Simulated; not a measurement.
Reaction (ligand exchange at a Zn–C bond): `N[CH]([SiH3])[ZnH]` + CH₃SH → `C[S][ZnH]` + `NC[SiH3]`

Computed with an electronic-structure code on PBE0-D4/def2-TZVP structures; ΔE is electronic, products minus reactants. CBS: MP2 limit from def2 TZ/QZ plus the TZ coupled-cluster correction, frozen cores. This one scheme is used for every species. Scalar relativity is left out up to krypton. One conformer a species, not always the lowest.

`N[CH]([SiH3])[ZnH]`:

```xyz
11

N    -0.863   -0.507    1.287
C     0.250    0.062    0.499
Si   -0.411    1.159   -0.858
Zn    1.523   -1.254   -0.248
H    -1.477   -1.064    0.707
H    -0.533   -1.112    2.029
H     0.821    0.735    1.152
H    -1.262    2.277   -0.363
H    -1.236    0.354   -1.807
H     0.739    1.724   -1.622
H     2.450   -2.374   -0.777
```

CH₃SH:

Cartesian coordinates in Å:
```
C -0.088 0.370 -0.311
S 0.580 -1.235 0.178
H -1.175 0.391 -0.234
H 0.188 0.508 -1.356
H 0.348 1.180 0.273
H 0.147 -1.215 1.448
```

`C[S][ZnH]`:

Cartesian coordinates in Å:
```
C 0.545 0.498 0.869
S -0.982 0.847 -0.067
Zn -1.030 -0.779 -1.504
H 1.428 0.550 0.234
H 0.504 -0.470 1.366
H 0.624 1.272 1.632
H -1.088 -1.917 -2.530
```

`NC[SiH3]`:

```xyz
10

N    -0.974    1.158    0.040
C     0.021    0.285    0.652
Si    0.472   -1.110   -0.530
H    -0.603    1.602   -0.791
H    -1.253    1.897    0.673
H    -0.417   -0.179    1.542
H     0.940    0.790    0.989
H     0.923   -0.532   -1.828
H    -0.696   -1.992   -0.785
H     1.586   -1.919    0.037
```

| species | CCSD(T)/CBS(def2) energy (Eh) |
| --- | --- |
| `N[CH]([SiH3])[ZnH]` | -2164.38140 |
| CH₃SH | -438.22835 |
| `C[S][ZnH]` | -2216.62619 |
| `NC[SiH3]` | -386.02732 |

Problem. Work out ΔE.

Solution. ΔE = (-2216.62619) + (-386.02732) − (-2164.38140) − (-438.22835) = -0.04376 Eh = -1.19 eV.

Largest T1 diagnostic among the species: 0.014.

The D4 term adds +0.04 eV with B3LYP and +0.02 eV with PBE0; it sums over pairs of atoms, weighted by their polarisabilities, and B3LYP, whose exchange is more repulsive, gets the larger term. In def2-TZVPP, CCSD(T) changes the Hartree–Fock value by +0.30 eV (the triples alone add +0.04 eV) and MP2 changes it by +0.29 eV.

B3LYP here is the variant with VWN-RPA as its local correlation; programs differ in this.

Wall-clock times of runs on species here (6 to 11 atoms): PBE0-D4/def2-TZVPP single point (4 runs), 0.35 to 4 s each; PBE0-D4/def2-TZVP relaxation (4 runs), 2.7 to 33 s each; CCSD(T)/def2-TZVPP single point (2 runs), 1.4 to 38 s each; PBE0-D4/def2-TZVP vibrational analysis (3 runs), 7.5 to 81 s each. They ran on 2 to 4 threads of various Arm Neoverse and Intel Xeon processors. The hosts were shared with other jobs. The program was a development build.
